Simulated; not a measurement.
All-electron atom: the technetium ion Tc+ in [Kr] 4d5 5s1. Method: non-relativistic Kohn-Sham, LDA (Slater exchange, Perdew-Wang correlation), spin-unpolarised, spherical densities, point nucleus; relativity is left out, which matters for an element this heavy; computed with a radial shooting solver on a logarithmic mesh with Libxc functionals.

Normalised radial functions P(r) = r R(r), r in bohr:

r              3s       5s
0.001365   0.0965   0.0134
0.001865   0.1289   0.0179
0.002548   0.1709   0.0237
0.003508   0.2255   0.0313
0.004793   0.2908   0.0403
0.006601   0.3684   0.0511
0.009018   0.4488   0.0622
0.01232    0.5205   0.0721
0.01697    0.5599   0.0775
0.02318    0.5270   0.0727
0.03192    0.3721   0.0509
0.04361    0.0686   0.0083
0.05957   -0.3637  -0.0519
0.08204   -0.8012  -0.1115
0.1121    -0.9555  -0.1282
0.1543    -0.5508  -0.0622
0.2109     0.3847   0.0748
0.2881     1.3665   0.1898
0.3967     1.7284   0.1473
0.542      1.2921  -0.0732
0.7463     0.5773  -0.2931
1.02       0.1490  -0.2508
1.393      0.0191   0.0812
1.918      0.0009   0.4777
2.621      0.0000   0.6510
3.609      0.0000   0.5334
4.93       0.0000   0.2775
6.736      0.0000   0.0847
9.276      0.0000   0.0125
12.67      0.0000   0.0008
17.45      0.0000   0.0000
23.84      0.0000   0.0000

3s: eigenvalue -500.96 eV, 2 radial nodes at r = 0.0461, 0.188 bohr, <r> = 0.428 bohr, 90 % of the charge inside 0.632 bohr. 5s: eigenvalue -11.276 eV, 4 radial nodes at r = 0.0457, 0.180, 0.496, 1.31 bohr, <r> = 3.09 bohr, 90 % of the charge inside 4.52 bohr.

The calculation behind this took 0.12 s (wall time) on one thread (processor not recorded).
